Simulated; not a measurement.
Reactions of `B[SiH](F)[SeH]`.

Isolated molecules relaxed with PBE0-D4/def2-TZVP; ΔE leaves out vibrations. CBS: MP2 limit from def2 TZ/QZ plus the TZ coupled-cluster correction, frozen cores. This one scheme is used for every species. def2 core potentials past Kr. For Ge, I, In, Se, Sn outer-core shells are correlated without core-valence functions, which leaves a few kJ/mol of doubt a bond. Scalar relativity is left out up to krypton. One conformer a species, not always the lowest. Close contacts that the SMILES don't draw, and that count in the energies: Se···B 2.25 Å in `B[SiH](F)[SeH]`; I···B 2.62 Å in `B[SiH](F)I`; S···B 2.09 Å in `B[SiH](F)[S][InH2]`.

Task: Order these by ΔE at CCSD(T)/CBS, lowest first. (Best estimate.)
A. `B[SiH](F)[SeH]` + `[CH3][GeH2][I]` → `B[SiH](F)I` + `[CH3][GeH2][SeH]`
B. `B[SiH](F)[SeH]` + `[SH][InH2]` → `B[SiH](F)[S][InH2]` + H₂Se
C. `B[SiH](F)[SeH]` + `[OH][SnH2][Cl]` → `[Cl][SnH2][SeH]` + `B[SiH](O)F`
D. `B[SiH](F)[SeH]` + `C#CN` → `F[SiH2][SeH]` + `BC#CN`
E. `B[SiH](F)[SeH]` + `[CH3][AlH][OH]` → `B[O][AlH][CH3]` + `F[SiH2][SeH]`
F. `B[SiH](F)[SeH]` + `[AlH3]` → `[AlH2][SeH]` + `B[SiH2]F`
G. `B[SiH](F)[SeH]` + `B[Si](F)(F)F` → `B[SiH](B)F` + `F[Si](F)(F)[SeH]`

Result: E (-1.55 eV), D (-0.95 eV), C (-0.82 eV), F (-0.50 eV), B (-0.33 eV), A (+0.12 eV), G (+0.25 eV).

Largest T1 diagnostic: 0.015, for `BC#CN`.

Wall-clock times of runs on species here (3 to 10 atoms): PBE0-D4/def2-TZVP relaxation (21 runs), 1.1 s to 2.3 min each; PBE0-D4/def2-TZVP vibrational analysis (20 runs), 4.5 s to 7 min each. They ran on 2 to 4 threads of various AMD EPYC, Arm Neoverse and Intel Xeon processors (where recorded). Some hosts were shared, and the program was a development build.
